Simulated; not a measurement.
Reactions of C₂H₅ClSSi (`C[Si]1(Cl)CS1`).

Gas-phase electronic energies from the program, PBE0-D4/def2-TZVP geometries. CCSD(T)/CBS is the MP2 limit (def2-TZVPP, def2-QZVPP) plus CCSD(T) − MP2 in def2-TZVPP, frozen cores. This one scheme is used for every species. DFT in def2-TZVPP. For Ti outer-core shells are correlated without core-valence functions, which leaves a few kJ/mol of doubt a bond. Scalar relativity is left out up to krypton. One conformer a species, not always the lowest.

```json
{"reaction": "`C[Si]1(Cl)CS1` + `O[Si]S` → `CS[Si]O` + `Cl[SiH]1CS1`", "CCSD(T)/CBS(def2) (kJ/mol)": "56"}
{"reaction": "`C[Si]1(Cl)CS1` + `FC=C(F)F` → `Cl[SiH]1CS1` + `CC(F)=C(F)F`", "CCSD(T)/CBS(def2) (kJ/mol)": "?"}
{"reaction": "`C[Si]1(Cl)CS1` + `O=COC[SiH3]` → `C[SiH]1CS1` + `O=COC[SiH2]Cl`", "CCSD(T)/CBS(def2) (kJ/mol)": "3"}
{"reaction": "`C[Si]1(Cl)CS1` + `COC=N` → `COC(C)=N` + `Cl[SiH]1CS1`", "CCSD(T)/CBS(def2) (kJ/mol)": "31"}
{"reaction": "`C[Si]1(Cl)CS1` + `CC1=CC(C(F)(F)F)=[O+][Ti-]([F])([Cl])([Cl])[O]1` → `C[Si]1(F)CS1` + `CC1=CC(C(F)(F)F)=[O+][Ti-]([Cl])([Cl])([Cl])[O]1`", "CCSD(T)/CBS(def2) (kJ/mol)": "-24"}
```

(1) Fill in the missing values. (An estimate is asked.)

Largest T1 diagnostic: 0.022, for `CC1=CC(C(F)(F)F)=[O+][Ti-]([Cl])([Cl])([Cl])[O]1`.

Results:

(1) The calculation gave: `C[Si]1(Cl)CS1` + `FC=C(F)F` → `Cl[SiH]1CS1` + `CC(F)=C(F)F`: +29.9 kJ/mol.

Wall times of runs on species here: CCSD(T)/def2-QZVPP single point (2 runs), 31 s to 9 min each. They ran on 2 threads of AMD EPYC 7R13 (where recorded), plus one NVIDIA H100 GPU for one of the runs. Some shared hosts and GPUs; development build.
